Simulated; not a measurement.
Trial structure: TeH2, start shape: bent 120.

```xyz
3

Te     0.0000     0.0000    -0.5766
H      1.4982     0.0000     0.2883
H     -1.4982     0.0000     0.2883
```
Charge 0, spin multiplicity 1.

Calculation: frozen-core MP2/def2-TZVP with def2 ECPs, restricted as run.

After 6 energy evaluations the energy has fallen by 0.65 eV and the intended bonds are there, in a shape that is bent, 90°. The end point (C2v): minimum.

Final distances Te1–H2 1.639 Å, Te1–H3 1.639 Å; angles at Te1 90°.

Bonds are judged by distance (1.2 times the sum of covalent radii, 1.32 for bridging hydrogen, 1.5 where pieces are held stiffly; atoms across a flat four-ring of two O, N, S or halogen bridges, and doubly bridged s-block atoms, are not joined).
